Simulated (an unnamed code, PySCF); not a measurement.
B2(mu-H)2(H)4 (B2H6), SMILES B.B (of the two monomers; the molecule is their bridged dimer), neutral, multiplicity 1. Atoms are numbered in the order given.

```xyz
8

B      0.0000     0.0000     0.8791
B      0.0000     0.0000    -0.8791
H      0.9741     0.0000     0.0000
H      0.0000     1.0363     1.4565
H      0.0000    -1.0363     1.4565
H     -0.9741     0.0000     0.0000
H      0.0000     1.0363    -1.4565
H      0.0000    -1.0363    -1.4565
```

Geometry: B3LYP-D3(BJ)/def2-TZVP. The isomer is the one that the SMILES or the coordinates give; other isomers of the formula were not compared.

Vertical ionisation energy (IE) and electron affinity (EA) in eV. Rows of orbital energies are one-electron estimates. Where ΔSCF, EOM or ADC give a negative EA the extra electron is unbound and the value depends on the basis.

```json
[
 {"level": "−ε(HOMO), −ε(LUMO), M06-2X/def2-TZVPD (PySCF)", "IE": "10.55", "EA": "0.01"},
 {"level": "−ε(HOMO), −ε(LUMO), PBE/def2-TZVPD (PySCF)", "IE": "7.84", "EA": "1.99"},
 {"level": "ADC(2)/aug-cc-pVDZ (PySCF)", "IE": "12.00", "EA": "-0.75"},
 {"level": "ΔSCF, CAM-B3LYP/def2-TZVPD (unnamed code), final states of multiplicity 2 and 2", "IE": "…", "EA": "…"},
 {"level": "ΔSCF, PBE/def2-TZVPD (unnamed code), final states of multiplicity 2 and 2", "IE": "11.33", "EA": "-0.69"}
]
```

Question: Fill in the missing entries. (Estimate from the structure and the level; the computed values follow.)

Answer: 
- ΔSCF, CAM-B3LYP/def2-TZVPD (unnamed code), final states of multiplicity 2 and 2, IE: 12.02
- ΔSCF, CAM-B3LYP/def2-TZVPD (unnamed code), final states of multiplicity 2 and 2, EA: -0.96

Question: What vertical singlet–triplet gap does ΔSCF give with CAM-B3LYP/def2-TZVPD (unnamed code) and with PBE/def2-TZVPD (unnamed code)? (The exact figures need the calculation; the answer reports its results.)

Answer: 6.50 and 5.64 eV (triplet above singlet where positive).

Question: Give the lowest 1s main lines (those of the lightest heavy element) from CVS-ADC(2)-x/aug-cc-pVDZ (PySCF, non-relativistic), with pole strengths. (Estimate from the structure and the level; the computed values follow.)

Answer: 197.6 eV (1.53), 197.6 eV (1.53).

Question: Beyond the first one, list the lowest photoelectron lines from ADC(2)/aug-cc-pVDZ run with PySCF with their pole strengths (two spins summed). (An estimate is asked for; the answer gives what the named calculation found.)

Answer: 13.28 eV (1.84), 13.78 eV (1.84), 14.53 eV (1.84), 16.20 eV (1.82), 22.12 eV (1.75).
